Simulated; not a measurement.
Species: Am76+. Configuration: [Ar] 3d1 (the NIST ground configuration). Method: scalar-relativistic Kohn-Sham, r2SCAN, spin-polarised, spherical densities, finite nucleus; open shells are filled with parallel spins first (spin-orbit coupling, left out, can overturn this in heavy ions); meta-GGA in the generalised Kohn-Sham scheme; Fermi nuclear charge, rms radius 5.9048 fm; computed with a radial shooting solver on a logarithmic mesh with Libxc functionals.

Radial electron density D(r) = 4 pi r^2 rho(r):

r (bohr)  D(r) (e/bohr)  spin D(r)
0.001005          26.15  -0.000184
0.001247          34.13  -0.000238
0.001547          44.02  -0.000304
0.001905          55.48  -0.000378
0.002365          69.33  -0.000464
0.002935          84.77  -0.000554
0.003642          100.9  -0.000639
0.004485          115.8  -0.000696
0.005566          128.6  -0.000684
0.006908          136.5  -0.000472
0.008505          138.0   0.000263
0.01056           133.2    0.00264
0.0131            125.1    0.00975
0.01626           119.9     0.0301
0.02002           124.2     0.0819
0.02484           141.0      0.216
0.03083           163.4      0.531
0.03827           174.1       1.19
0.04712           158.7       2.36
0.05848           119.2       4.25
0.07258           82.92       6.61
0.09007           74.82       8.55
0.1109            84.78       8.85
0.1376            80.37       6.96
0.1708            50.60       3.87
0.2103            20.06       1.47
0.261             4.265      0.319
0.324            0.4449     0.0364
0.4021          0.01963    0.00186

D(r) has 3 maxima, at r = 0.00804, 0.0380, 0.120 bohr, and minima at 0.0167, 0.0852 bohr, inside which lie 1.85, 10.51 electrons.

The run behind this needed 0.13 s of wall time on one thread (processor not recorded).
